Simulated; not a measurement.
## Molecular dynamics of C3H5FOSi

input.yaml

```yaml
crystal:
  periodic: [false, false, false]
  atoms:
    - { symbol: C, position_ang: [-0.419109, -0.827086, 1.73392] }
    - { symbol: C, position_ang: [0.180995, -0.844109, 0.311705] }
    - { symbol: F, position_ang: [0.771709, -2.037014, -0.065679] }
    - { symbol: C, position_ang: [0.152352, 0.207752, -0.53377] }
    - { symbol: O, position_ang: [-0.389249, 1.547674, -0.401287] }
    - { symbol: Si, position_ang: [0.37544, 1.240745, -1.965674] }
    - { symbol: H, position_ang: [0.356811, -1.018523, 2.49513] }
    - { symbol: H, position_ang: [-1.200287, -1.598812, 1.844662] }
    - { symbol: H, position_ang: [-0.867148, 0.159064, 1.927106] }
    - { symbol: H, position_ang: [1.613664, 1.941893, -2.219347] }
    - { symbol: H, position_ang: [-0.509778, 1.171415, -3.106166] }
basis:
  gaussian: { orbitals: STO-3G }
hamiltonian:
  xc: b3lyp
md:
  timestep: 0.25
  n_steps: 400
  ensemble: nvt_langevin
  temperature: 1000.0
  initial_velocities: maxwell_boltzmann
  seed: 591050
  friction: 0.01
  masses: [{ species: H, mass: 3.016 }]
scf:
  lower_state_search: "off"
```

Command:

```bash
$ dft run input.yaml --threads 1 --pin off --max-ram 2048MiB --backend cpu --events-out ev --progress --plain --runs-dir out
```

It starts from a relaxed structure.

Output, in part (step lines, the closing report, with atoms numbered from 0):

```
md step     0: t =     0.00 fs  T =   909.1 K  F+E_penalty+E_count = -15634.29672896 eV  E_kin = 1.292600 eV  (13 SCF iters)
md step     1: t =     0.25 fs  T =   883.7 K  F+E_penalty+E_count = -15634.29242836 eV  E_kin = 1.256524 eV  (22 SCF iters)
md step     2: t =     0.50 fs  T =   890.0 K  F+E_penalty+E_count = -15634.27926063 eV  E_kin = 1.265432 eV  (22 SCF iters)
md step     3: t =     0.75 fs  T =   881.4 K  F+E_penalty+E_count = -15634.25736256 eV  E_kin = 1.253285 eV  (22 SCF iters)
md step     4: t =     1.00 fs  T =   845.6 K  F+E_penalty+E_count = -15634.22735839 eV  E_kin = 1.202379 eV  (22 SCF iters)
md step     5: t =     1.25 fs  T =   882.2 K  F+E_penalty+E_count = -15634.18963964 eV  E_kin = 1.254319 eV  (22 SCF iters)
md step     6: t =     1.50 fs  T =   818.6 K  F+E_penalty+E_count = -15634.14559522 eV  E_kin = 1.163920 eV  (22 SCF iters)
md step     7: t =     1.75 fs  T =   754.5 K  F+E_penalty+E_count = -15634.09804957 eV  E_kin = 1.072797 eV  (22 SCF iters)
[... lines left out ...]
md step   397: t =    99.25 fs  T =   860.5 K  F+E_penalty+E_count = -15633.12088899 eV  E_kin = 1.223542 eV  (14 SCF iters)
md step   398: t =    99.50 fs  T =   855.1 K  F+E_penalty+E_count = -15633.14010018 eV  E_kin = 1.215898 eV  (14 SCF iters)
md step   399: t =    99.75 fs  T =   862.9 K  F+E_penalty+E_count = -15633.16103988 eV  E_kin = 1.226977 eV  (14 SCF iters)
md step   400: t =   100.00 fs  T =   875.1 K  F+E_penalty+E_count = -15633.18355378 eV  E_kin = 1.244230 eV  (21 SCF iters)
Total energy: -15633.18375117 eV, -574.5089063028 hartree
Atom 0 at    -0.527013    -0.617112     2.268048 Å, force    -2.642989     0.937835    -3.674261 eV/Å
Atom 1 at    -0.191454    -0.508831     0.696411 Å, force     1.585958    -1.053757     1.015813 eV/Å
Atom 2 at     0.425578    -1.718718     0.252908 Å, force    -0.942663     0.984801     0.519148 eV/Å
Atom 3 at    -0.283872     0.450025    -0.221146 Å, force     0.417107     2.253654    -1.451522 eV/Å
Atom 4 at    -0.558088     1.921719    -0.250286 Å, force     0.514271    -1.360417    -1.231360 eV/Å
Atom 5 at     0.013144     1.227084    -1.855850 Å, force    -1.013925    -1.094679     2.132505 eV/Å
Atom 6 at     0.300357    -1.162997     2.656528 Å, force     1.154885    -0.421793     1.375087 eV/Å
Atom 7 at    -1.381071    -1.358637     2.074630 Å, force     0.516103     1.192039     1.940658 eV/Å
Atom 8 at    -0.798514     0.405143     2.757904 Å, force     0.464454    -2.307398    -0.810966 eV/Å
Atom 9 at     1.296232     1.276355    -2.514675 Å, force     0.250225     0.498046     0.387121 eV/Å
Atom 10 at    -1.001114     0.871862    -2.807940 Å, force    -0.303427     0.371668    -0.202224 eV/Å
Dipole moment:     0.080369     0.127042    -0.256276 e Å
```

The steps, from the saved trajectory:

```json
{"time (fs)": "0.0", "T (K)": "909", "potential energy less start (eV)": "0.000"}
{"time (fs)": "3.2", "T (K)": "557", "potential energy less start (eV)": "0.512"}
{"time (fs)": "6.5", "T (K)": "474", "potential energy less start (eV)": "0.779"}
{"time (fs)": "9.8", "T (K)": "522", "potential energy less start (eV)": "0.774"}
{"time (fs)": "13.0", "T (K)": "668", "potential energy less start (eV)": "0.696"}
{"time (fs)": "16.2", "T (K)": "799", "potential energy less start (eV)": "0.691"}
{"time (fs)": "19.5", "T (K)": "596", "potential energy less start (eV)": "1.237"}
{"time (fs)": "22.8", "T (K)": "550", "potential energy less start (eV)": "1.402"}
{"time (fs)": "26.0", "T (K)": "778", "potential energy less start (eV)": "1.222"}
{"time (fs)": "29.2", "T (K)": "890", "potential energy less start (eV)": "1.048"}
{"time (fs)": "32.5", "T (K)": "1158", "potential energy less start (eV)": "0.753"}
{"time (fs)": "35.8", "T (K)": "940", "potential energy less start (eV)": "0.977"}
{"time (fs)": "39.0", "T (K)": "857", "potential energy less start (eV)": "1.096"}
{"time (fs)": "42.2", "T (K)": "728", "potential energy less start (eV)": "1.193"}
{"time (fs)": "45.5", "T (K)": "1047", "potential energy less start (eV)": "0.653"}
{"time (fs)": "48.8", "T (K)": "1053", "potential energy less start (eV)": "0.558"}
{"time (fs)": "52.0", "T (K)": "699", "potential energy less start (eV)": "1.043"}
{"time (fs)": "55.2", "T (K)": "657", "potential energy less start (eV)": "1.194"}
{"time (fs)": "58.5", "T (K)": "705", "potential energy less start (eV)": "1.221"}
{"time (fs)": "61.8", "T (K)": "1025", "potential energy less start (eV)": "0.755"}
{"time (fs)": "65.0", "T (K)": "1153", "potential energy less start (eV)": "0.686"}
{"time (fs)": "68.2", "T (K)": "921", "potential energy less start (eV)": "0.982"}
{"time (fs)": "71.5", "T (K)": "845", "potential energy less start (eV)": "1.130"}
{"time (fs)": "74.8", "T (K)": "686", "potential energy less start (eV)": "1.291"}
{"time (fs)": "78.0", "T (K)": "1002", "potential energy less start (eV)": "0.835"}
{"time (fs)": "81.2", "T (K)": "870", "potential energy less start (eV)": "0.946"}
{"time (fs)": "84.5", "T (K)": "1013", "potential energy less start (eV)": "0.886"}
{"time (fs)": "87.8", "T (K)": "799", "potential energy less start (eV)": "1.197"}
{"time (fs)": "91.0", "T (K)": "784", "potential energy less start (eV)": "1.114"}
{"time (fs)": "94.2", "T (K)": "985", "potential energy less start (eV)": "0.936"}
{"time (fs)": "97.5", "T (K)": "796", "potential energy less start (eV)": "1.207"}
```

All steps were run. The mean temperature of the second half is 14 % below the set value. A run of 0.1 ps of so small a system gives no equilibrium averages. Limits of this set-up: minimal basis.

The same pairs are bonded in the first frame and the last. Pairs count as bonded within 1.25 times the sum of covalent radii (0.12 Å more for H–H).

Last frame:

```xyz
11
Properties=species:S:1:pos:R:3
C -0.527 -0.617 2.268
C -0.192 -0.509 0.696
F 0.426 -1.719 0.253
C -0.284 0.450 -0.221
O -0.558 1.922 -0.250
Si 0.013 1.227 -1.856
H 0.300 -1.163 2.656
H -1.381 -1.359 2.075
H -0.798 0.405 2.758
H 1.296 1.276 -2.515
H -1.001 0.872 -2.808
```

The run took 12 min on 1 thread of Arm Neoverse V1, on a shared host, peak memory 0.091 GiB.
